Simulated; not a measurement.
Species: nanodot Si35H35(methyl), monohydride site nearest the centre (charge 0, multiplicity 1).

Computed with PBE0-D3(BJ)/def2-SVP // PBE-D3(BJ)/def2-SVP run with an electronic-structure code.

Input:
```yaml
crystal:
  periodic: [false, false, false]
  atoms:
    - { symbol: Si, position_ang: [0.171882, 0.171915, -0.063995] }
    - { symbol: Si, position_ang: [-1.191304, -1.18848, 1.27654] }
    - { symbol: Si, position_ang: [-1.185621, 1.522952, -1.423537] }
    - { symbol: Si, position_ang: [1.529709, -1.188445, -1.41389] }
    - { symbol: Si, position_ang: [1.521798, 1.52867, 1.29828] }
    - { symbol: Si, position_ang: [-2.564103, -2.568334, -0.049561] }
    - { symbol: Si, position_ang: [-2.539033, 0.155025, -2.779495] }
    - { symbol: Si, position_ang: [-2.547644, 0.170131, 2.639998] }
    - { symbol: Si, position_ang: [-2.548879, 2.876765, -0.062834] }
    - { symbol: Si, position_ang: [0.168676, -2.548345, -2.770259] }
    - { symbol: Si, position_ang: [0.164163, -2.53795, 2.649863] }
    - { symbol: Si, position_ang: [0.180074, 2.879964, -2.778072] }
    - { symbol: Si, position_ang: [0.149887, 2.882379, 2.650445] }
    - { symbol: Si, position_ang: [2.880408, -2.544832, -0.043193] }
    - { symbol: Si, position_ang: [2.889492, 0.174184, -2.768698] }
    - { symbol: Si, position_ang: [2.872469, 0.163661, 2.660392] }
    - { symbol: Si, position_ang: [2.881603, 2.885148, -0.063046] }
    - { symbol: Si, position_ang: [-3.905517, -1.199375, -1.420881] }
    - { symbol: Si, position_ang: [-3.924888, 1.519223, 1.285773] }
    - { symbol: Si, position_ang: [-1.188396, -3.912215, -1.411703] }
    - { symbol: Si, position_ang: [-1.177956, -1.194126, -4.149821] }
    - { symbol: Si, position_ang: [-1.202316, 1.523508, 4.021447] }
    - { symbol: Si, position_ang: [-1.197291, 4.254988, 1.288802] }
    - { symbol: Si, position_ang: [1.519961, -3.918072, 1.305311] }
    - { symbol: Si, position_ang: [1.510633, -1.185672, 4.031303] }
    - { symbol: Si, position_ang: [1.53365, 1.521176, -4.147443] }
    - { symbol: Si, position_ang: [1.525191, 4.255861, -1.417512] }
    - { symbol: Si, position_ang: [4.251835, -1.186453, 1.308553] }
    - { symbol: Si, position_ang: [4.258832, 1.525836, -1.407983] }
    - { symbol: Si, position_ang: [-5.284137, 0.155126, -0.071898] }
    - { symbol: Si, position_ang: [0.163943, -5.284074, -0.053672] }
    - { symbol: Si, position_ang: [0.179652, 0.162615, -5.516616] }
    - { symbol: Si, position_ang: [0.152216, 0.171977, 5.396265] }
    - { symbol: Si, position_ang: [0.162833, 5.622682, -0.065058] }
    - { symbol: Si, position_ang: [5.622581, 0.16946, -0.046417] }
    - { symbol: H, position_ang: [-3.398761, 1.04918, -3.64452] }
    - { symbol: H, position_ang: [-3.411323, -0.725686, 3.501022] }
    - { symbol: H, position_ang: [-3.411327, 3.736449, -0.959441] }
    - { symbol: H, position_ang: [1.067187, -3.409668, -3.629163] }
    - { symbol: H, position_ang: [-0.733698, -3.399669, 3.510714] }
    - { symbol: H, position_ang: [-0.710829, 3.742337, -3.643661] }
    - { symbol: H, position_ang: [1.039107, 3.746019, 3.516602] }
    - { symbol: H, position_ang: [3.744695, -3.40929, -0.933417] }
    - { symbol: H, position_ang: [3.756076, -0.718672, -3.628045] }
    - { symbol: H, position_ang: [3.731618, 1.057255, 3.526515] }
    - { symbol: H, position_ang: [3.742071, 3.749877, 0.830604] }
    - { symbol: H, position_ang: [-4.764411, -2.077026, -2.30589] }
    - { symbol: H, position_ang: [-4.779685, 2.402523, 2.166897] }
    - { symbol: H, position_ang: [-2.061754, -4.775532, -2.296658] }
    - { symbol: H, position_ang: [-2.058459, -2.079061, -5.003596] }
    - { symbol: H, position_ang: [-2.091076, 2.406582, 4.868506] }
    - { symbol: H, position_ang: [-2.083182, 5.10766, 2.169303] }
    - { symbol: H, position_ang: [2.40141, -4.768521, 2.192478] }
    - { symbol: H, position_ang: [2.391917, -2.069971, 4.884866] }
    - { symbol: H, position_ang: [2.418165, 2.403926, -4.999234] }
    - { symbol: H, position_ang: [2.409423, 5.109823, -2.298445] }
    - { symbol: H, position_ang: [5.102472, -2.068103, 2.195261] }
    - { symbol: H, position_ang: [5.11484, 2.40821, -2.28879] }
    - { symbol: H, position_ang: [-6.179857, 1.011948, -0.933023] }
    - { symbol: H, position_ang: [-6.162757, -0.711633, 0.799163] }
    - { symbol: H, position_ang: [1.026457, -6.179718, -0.909187] }
    - { symbol: H, position_ang: [-0.703974, -6.1628, 0.816125] }
    - { symbol: H, position_ang: [1.046866, -0.701381, -6.39975] }
    - { symbol: H, position_ang: [-0.684371, 1.027679, -6.401843] }
    - { symbol: H, position_ang: [1.01466, 1.038763, 6.28135] }
    - { symbol: H, position_ang: [-0.714334, -0.692503, 6.279738] }
    - { symbol: H, position_ang: [1.024403, 6.50796, 0.802386] }
    - { symbol: H, position_ang: [-0.700533, 6.505629, -0.933099] }
    - { symbol: H, position_ang: [6.505385, 1.034711, 0.819879] }
    - { symbol: H, position_ang: [6.508, -0.697037, -0.908808] }
    - { symbol: C, position_ang: [-3.643945, -3.646299, 1.092581] }
    - { symbol: H, position_ang: [-4.303052, -4.306839, 0.494024] }
    - { symbol: H, position_ang: [-4.27716, -3.005807, 1.739483] }
    - { symbol: H, position_ang: [-3.004473, -4.277992, 1.741989] }
basis:
  gaussian: { orbitals: def2-svp }
hamiltonian:
  xc: pbe0
  dispersion: d3bj
output:
  orbitals: { seedname: orb }
  forces: true
scf:
  lower_state_search: light
magnetization:
  spin_polarized: false
```

Output:

```
Functional definition: PBE0
7970 factors; integrals over basis functions are off by at most 7.2e-4 eV
mean field evaluation 1: about -277180.7796 eV, gradient 4.4e1 eV
mean field evaluation 2: about -277177.9897 eV, gradient 5.3e1 eV
mean field evaluation 4: about -277186.1891 eV, gradient 8.2e0 eV
mean field evaluation 8: about -277186.5734 eV, gradient 7.0e-1 eV
mean field evaluation 16: about -277186.5753 eV, gradient 5.0e-4 eV
mean field -277186.57533566 eV, -10186.4187597767 hartree, gradient 2.6e-5 eV, S^2 0.000000; 0 other end points of the search recorded, 0 dependent functions left out
reference -277186.57541468 eV, -10186.4187626807 hartree; 267, 267 occupied and 567, 567 virtual orbitals, 7970 factors
Total energy: -277193.25942978 eV, -10186.6643957047 hartree
Atom 0 at     0.171882     0.171915    -0.063995 Å, force    -0.003362    -0.003348    -0.003024 eV/Å
Atom 1 at    -1.191304    -1.188480     1.276540 Å, force     0.010711     0.010693    -0.004544 eV/Å
Atom 2 at    -1.185621     1.522952    -1.423537 Å, force     0.015720    -0.013165     0.013032 eV/Å
Atom 3 at     1.529709    -1.188445    -1.413890 Å, force    -0.013262     0.015739     0.012926 eV/Å
Atom 4 at     1.521798     1.528670     1.298280 Å, force    -0.017981    -0.018062    -0.014074 eV/Å
Atom 5 at    -2.564103    -2.568334    -0.049561 Å, force    -0.048411    -0.048248     0.078526 eV/Å
Atom 6 at    -2.539033     0.155025    -2.779495 Å, force    -0.037571     0.064980    -0.041778 eV/Å
Atom 7 at    -2.547644     0.170131     2.639998 Å, force    -0.044748    -0.065207     0.042413 eV/Å
Atom 8 at    -2.548879     2.876765    -0.062834 Å, force    -0.044065     0.043671    -0.065108 eV/Å
Atom 9 at     0.168676    -2.548345    -2.770259 Å, force     0.065191    -0.037739    -0.041415 eV/Å
Atom 10 at     0.164163    -2.537950     2.649863 Å, force    -0.065415    -0.044737     0.042220 eV/Å
Atom 11 at     0.180074     2.879964    -2.778072 Å, force    -0.065139     0.044517    -0.042028 eV/Å
Atom 12 at     0.149887     2.882379     2.650445 Å, force     0.066576     0.043923     0.045335 eV/Å
Atom 13 at     2.880408    -2.544832    -0.043193 Å, force     0.043936    -0.044190    -0.064760 eV/Å
Atom 14 at     2.889492     0.174184    -2.768698 Å, force     0.044745    -0.065256    -0.041636 eV/Å
Atom 15 at     2.872469     0.163661     2.660392 Å, force     0.043791     0.066763     0.045203 eV/Å
Atom 16 at     2.881603     2.885148    -0.063046 Å, force     0.042037     0.042386     0.065932 eV/Å
Atom 17 at    -3.905517    -1.199375    -1.420881 Å, force    -0.040236    -0.060407    -0.054006 eV/Å
Atom 18 at    -3.924888     1.519223     1.285773 Å, force    -0.035363     0.056122     0.053506 eV/Å
Atom 19 at    -1.188396    -3.912215    -1.411703 Å, force    -0.060195    -0.040545    -0.054034 eV/Å
Atom 20 at    -1.177956    -1.194126    -4.149821 Å, force    -0.055435    -0.055428    -0.037825 eV/Å
Atom 21 at    -1.202316     1.523508     4.021447 Å, force    -0.056605     0.057774     0.032512 eV/Å
Atom 22 at    -1.197291     4.254988     1.288802 Å, force    -0.057095     0.032553     0.056187 eV/Å
Atom 23 at     1.519961    -3.918072     1.305311 Å, force     0.056311    -0.035083     0.053620 eV/Å
Atom 24 at     1.510633    -1.185672     4.031303 Å, force     0.057698    -0.056384     0.032972 eV/Å
Atom 25 at     1.533650     1.521176    -4.147443 Å, force     0.057501     0.057789    -0.033589 eV/Å
Atom 26 at     1.525191     4.255861    -1.417512 Å, force     0.057084     0.034344    -0.057225 eV/Å
Atom 27 at     4.251835    -1.186453     1.308553 Å, force     0.032455    -0.057177     0.056273 eV/Å
Atom 28 at     4.258832     1.525836    -1.407983 Å, force     0.034452     0.056893    -0.057268 eV/Å
Atom 29 at    -5.284137     0.155126    -0.071898 Å, force    -0.106723    -0.002364     0.001636 eV/Å
Atom 30 at     0.163943    -5.284074    -0.053672 Å, force    -0.002249    -0.106818     0.001989 eV/Å
Atom 31 at     0.179652     0.162615    -5.516616 Å, force     0.001258     0.000702    -0.105410 eV/Å
Atom 32 at     0.152216     0.171977     5.396265 Å, force    -0.000821    -0.000573     0.105110 eV/Å
Atom 33 at     0.162833     5.622682    -0.065058 Å, force    -0.000499     0.105762     0.000298 eV/Å
Atom 34 at     5.622581     0.169460    -0.046417 Å, force     0.105775    -0.000170     0.000659 eV/Å
Atom 35 at    -3.398761     1.049180    -3.644520 Å, force     0.104803    -0.112364     0.110607 eV/Å
Atom 36 at    -3.411323    -0.725686     3.501022 Å, force     0.108814     0.110602    -0.107675 eV/Å
Atom 37 at    -3.411327     3.736449    -0.959441 Å, force     0.108918    -0.107025     0.109267 eV/Å
Atom 38 at     1.067187    -3.409668    -3.629163 Å, force    -0.112940     0.105025     0.109879 eV/Å
Atom 39 at    -0.733698    -3.399669     3.510714 Å, force     0.110966     0.108521    -0.107579 eV/Å
Atom 40 at    -0.710829     3.742337    -3.643661 Å, force     0.108769    -0.108450     0.108143 eV/Å
Atom 41 at     1.039107     3.746019     3.516602 Å, force    -0.108193    -0.107909    -0.109185 eV/Å
Atom 42 at     3.744695    -3.409290    -0.933417 Å, force    -0.107605     0.109142     0.108374 eV/Å
Atom 43 at     3.756076    -0.718672    -3.628045 Å, force    -0.108985     0.109046     0.107376 eV/Å
Atom 44 at     3.731618     1.057255     3.526515 Å, force    -0.107343    -0.108778    -0.109234 eV/Å
Atom 45 at     3.742071     3.749877     0.830604 Å, force    -0.108717    -0.109225    -0.109252 eV/Å
Atom 46 at    -4.764411    -2.077026    -2.305890 Å, force     0.109598     0.110424     0.109831 eV/Å
Atom 47 at    -4.779685     2.402523     2.166897 Å, force     0.110068    -0.111420    -0.110305 eV/Å
Atom 48 at    -2.061754    -4.775532    -2.296658 Å, force     0.109945     0.110204     0.109785 eV/Å
Atom 49 at    -2.058459    -2.079061    -5.003596 Å, force     0.110840     0.111495     0.109079 eV/Å
Atom 50 at    -2.091076     2.406582     4.868506 Å, force     0.111674    -0.111183    -0.108039 eV/Å
Atom 51 at    -2.083182     5.107660     2.169303 Å, force     0.111396    -0.108972    -0.110745 eV/Å
Atom 52 at     2.401410    -4.768521     2.192478 Å, force    -0.111200     0.109554    -0.111059 eV/Å
Atom 53 at     2.391917    -2.069971     4.884866 Å, force    -0.110915     0.111039    -0.108928 eV/Å
Atom 54 at     2.418165     2.403926    -4.999234 Å, force    -0.111078    -0.110802     0.108776 eV/Å
Atom 55 at     2.409423     5.109823    -2.298445 Å, force    -0.110947    -0.109150     0.110904 eV/Å
Atom 56 at     5.102472    -2.068103     2.195261 Å, force    -0.108665     0.110887    -0.111583 eV/Å
Atom 57 at     5.114840     2.408210    -2.288790 Å, force    -0.109459    -0.110734     0.110783 eV/Å
Atom 58 at    -6.179857     1.011948    -0.933023 Å, force     0.118693    -0.102905     0.103608 eV/Å
Atom 59 at    -6.162757    -0.711633     0.799163 Å, force     0.117899     0.104246    -0.104810 eV/Å
Atom 60 at     1.026457    -6.179718    -0.909187 Å, force    -0.103723     0.118525     0.102910 eV/Å
Atom 61 at    -0.703974    -6.162800     0.816125 Å, force     0.104284     0.118217    -0.104616 eV/Å
Atom 62 at     1.046866    -0.701381    -6.399750 Å, force    -0.104230     0.104015     0.117679 eV/Å
Atom 63 at    -0.684371     1.027679    -6.401843 Å, force     0.104055    -0.104115     0.117469 eV/Å
Atom 64 at     1.014660     1.038763     6.281350 Å, force    -0.104053    -0.104599    -0.118628 eV/Å
Atom 65 at    -0.714334    -0.692503     6.279738 Å, force     0.104332     0.103975    -0.117750 eV/Å
Atom 66 at     1.024403     6.507960     0.802386 Å, force    -0.103669    -0.117686    -0.104408 eV/Å
Atom 67 at    -0.700533     6.505629    -0.933099 Å, force     0.104034    -0.117694     0.104440 eV/Å
Atom 68 at     6.505385     1.034711     0.819879 Å, force    -0.117610    -0.104132    -0.104204 eV/Å
Atom 69 at     6.508000    -0.697037    -0.908808 Å, force    -0.117774     0.104531     0.103698 eV/Å
Atom 70 at    -3.643945    -3.646299     1.092581 Å, force    -0.017410    -0.017354     0.025782 eV/Å
Atom 71 at    -4.303052    -4.306839     0.494024 Å, force     0.155621     0.155760     0.146021 eV/Å
Atom 72 at    -4.277160    -3.005807     1.739483 Å, force     0.145736    -0.156067    -0.149225 eV/Å
Atom 73 at    -3.004473    -4.277992     1.741989 Å, force    -0.155990     0.145645    -0.149807 eV/Å
Dipole moment:    -0.123486    -0.123458     0.061299 e Å
```
